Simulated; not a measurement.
All-electron atom: Rf+ in [Rn] 5f14 6d1 7s2. Calculated with a radial shooting solver on a logarithmic mesh with Libxc functionals: scalar-relativistic Kohn-Sham, Slater X-alpha with alpha = 0.748, spin-polarised, spherical densities, finite nucleus; open shells are filled with parallel spins first (spin-orbit coupling, left out, can overturn this in heavy ions); Fermi nuclear charge, rms radius 5.95 fm (estimated from 0.836 A^(1/3) + 0.57 fm).

Normalised radial functions P(r) = r R(r), r in bohr:

```
   r/bohr * 7s up, o 7s down, + 6d down (the largest magnitude, 0.691, reaches the edge; | marks zero, & curves that meet)
 0.001462                             + &
 0.001701                             + &
 0.001997                             + &
 0.002343                             + &
 0.002728                             + &
 0.003201                             + &
 0.003727                             + &
 0.004373                             + &
 0.005132                             + &
 0.005974                             + &
 0.007011                             + &
 0.008228                             +&
 0.009578                             +&
  0.01124                             &
  0.01319                             &
  0.01536                            &|+
  0.01802                           & |+
  0.02115                           & |+
  0.02462                          &  | +
  0.02889                          &  | +
   0.0339                          &  |  +
  0.03947                           & |  +
  0.04632                            &|   +
  0.05435                             |&   +
  0.06327                             | &   +
  0.07425                             |   & +
  0.08644                             |   &+
   0.1014                             |   &
    0.119                             | &
   0.1386                            &|
   0.1626                         &   |
   0.1908                      +&     |
   0.2222                     + *o    |
   0.2607                      +   &  |
    0.306                          +  | &
   0.3562                             | +   &
    0.418                             |      +&
   0.4905                             |      &   +
   0.5711                             | &         +
   0.6701                        &    |        +
   0.7864                  &          |  +
   0.9155                &       +    |
    1.074                + *o         |
    1.261         +               &   |
    1.468    +                        |    &
    1.722  +                          |             &
    2.005  +                          |                    &
    2.353    +                        |                        o*
    2.761       +                     |                         &
    3.215           +                 |                       &
    3.772                +            |                  &
    4.427                    +        |            *o
    5.154                       +     |       *o
    6.048                          +  |   *o
    7.097                           + | &
    8.262                            +|&
    9.696                             &
```

7s up: eigenvalue -12.674 eV, 6 radial nodes at r = 0.0121, 0.0514, 0.133, 0.288, 0.595, 1.35 bohr, <r> = 2.98 bohr, 90 % of the charge inside 4.31 bohr. 7s down: eigenvalue -11.865 eV, 6 radial nodes at r = 0.0121, 0.0514, 0.133, 0.288, 0.595, 1.35 bohr, <r> = 3.03 bohr, 90 % of the charge inside 4.39 bohr. 6d down (empty): eigenvalue -8.886 eV, 3 radial nodes at r = 0.131, 0.339, 0.834 bohr, <r> = 2.42 bohr, 90 % of the charge inside 3.78 bohr.

Timing: the run behind this took 0.41 s on one thread (processor not recorded).
